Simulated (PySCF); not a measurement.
C5H7O2S (doublet state).
Numbering: `[CH2:1]=[CH:2][CH:3][S:4](=[O:5])(=[O:6])[CH:7]=[CH2:8]` (hydrogens: H9, H10 on C1; H11 on C2; H12 on C3; H13 on C7; H14, H15 on C8)

Geometry (GFN2-xTB, Å), atoms numbered from 1 in this order:
```xyz
15
C5H7O2S angstrom
C     -3.0404    0.0331   -0.3392
C     -1.8371    0.2824    0.2617
C     -0.6555    0.5169   -0.3997
S      0.8294    0.7940    0.5229
O      0.4905    1.0005    1.9061
O      1.6253    1.7843   -0.1524
C      1.6593   -0.7984    0.3745
C      2.7315   -0.9017   -0.3773
H     -3.1286   -0.0057   -1.4114
H     -3.9329   -0.1204    0.2393
H     -1.7770    0.3224    1.3422
H     -0.5499    0.5342   -1.4688
H      1.2029   -1.5873    0.9453
H      3.0994   -0.0249   -0.8859
H      3.2787   -1.8216   -0.5074
```

The hyperfine couplings belong to this conformer and change with its torsions.

The calculation used UKS B3LYP, pcH-1 on C H O S, non-relativistic, mean-field spin-orbit, GIAO in PySCF 2.14.0. Geometry: GFN2-xTB, one conformer, isolated molecule. The geometry wasn't refined by DFT: couplings that depend on bond lengths, twists or pyramidal angles can differ widely from those at the functional's own minimum. Stability of the SCF solution: not tested. ⟨S²⟩ is 0.775 where a pure state has 0.75.

(1) Give the principal g shifts and their parts.

(2) Average each term over the three axes. Which is largest in size?

(3) What are the electron Larmor frequencies g μB B/h along the three axes at 3350 mT?

(4) In a frozen sample, at which fields do the three g values resonate at 9.5, 34, 94 and 263 GHz (hyperfine left aside), and which band first spreads them over more than twice a line width of 0.3 mT?

Answers

(1) 
```json
{"Δg (ppm)": "relativistic mass correction", "1": "-142", "2": "-142", "3": "-142"}
{"Δg (ppm)": "gauge correction", "1": "11", "2": "27", "3": "33"}
{"Δg (ppm)": "orbital Zeeman/spin–orbit", "1": "-73", "2": "194", "3": "596"}
{"Δg (ppm)": "total", "1": "-205", "2": "79", "3": "487"}
```

So g = 2.00211, 2.00240, 2.00281 and g_iso = 2.00244; the tensor is rhombic: the two nearest values differ by 41 % of g3 − g1. Axes: g3 points within 10° of the C3–S4 bond.

(2) The orbital-Zeeman/spin–orbit term 239, the mass correction -142 and the gauge correction 24 ppm, for a total of 120 ppm. The orbital-Zeeman/spin–orbit term is the largest in size. The mass correction is the same along every axis, so the anisotropy comes from the other two: their spans along these axes are 22 (gauge) and 669 ppm (orbital Zeeman/spin–orbit).

(3) 93.8740, 93.8873, 93.9064 GHz for g1, g2 and g3, a range of 32.4 MHz.

(4) 
| band | GHz | B(g3) mT | B(g2) mT | B(g1) mT | spread mT |
| --- | --- | --- | --- | --- | --- |
| X | 9.5 | 338.90 | 338.97 | 339.02 | 0.12 |
| Q | 34.0 | 1212.91 | 1213.16 | 1213.33 | 0.42 |
| W | 94.0 | 3353.34 | 3354.02 | 3354.50 | 1.16 |
| J | 263.0 | 9382.21 | 9384.12 | 9385.45 | 3.24 |

The spread grows in proportion to the frequency. W band is the first where it exceeds 0.6 mT.

Largest spin populations (Mulliken): C1 (+0.67), C3 (+0.61) and C2 (-0.25). The positive populations add up to 1.36 and the negative ones to -0.36, together 2S = 1. The angles at C1 add up to 360.0°, so it is planar; its axial dipolar tensor and the negative couplings of its protons fit spin in a p orbital normal to that plane.

The HOMO–LUMO gaps are 5.33 eV among the α and 4.48 eV among the β orbitals.

Run time: the PySCF run behind this (15 atoms in its input) took 93 s on one thread of Arm Neoverse V1, with a peak memory of 0.96 GiB. The host was shared with other jobs.
